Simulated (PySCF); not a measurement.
# Rn⁵⁵⁺: fine-structure interval

Rn⁵⁵⁺ [Ar] 3d10 4s2 4p1 [4p1/2^1, M_J = 1/2] → Rn⁵⁵⁺ [Ar] 3d10 4s2 4p1 [4p3/2^1, M_J = 3/2], as a difference of total energies. Calculation: PySCF 2.14, in an even-tempered Gaussian basis (16 s from 8.9 bohr⁻², ratio 2.8; 13 p from 12 bohr⁻², ratio 2.8; 8 d from 21 bohr⁻², ratio 2.8; 4 f from 47 bohr⁻², ratio 3); the two-component X2C-1e Hamiltonian. Correlated levels: [Ne] frozen; the 72 highest virtual spinors dropped. "Screened" scales the spin-orbit matrix elements by Boettger's factors to mimic the two-electron term; Breit and QED terms are absent.

```
                    method  fine-structure interval (cm⁻¹)
 GHF (screened spin-orbit)                         1763100
GMP2 (screened spin-orbit)                         1759600
     GHF (bare spin-orbit)                         1811700
```
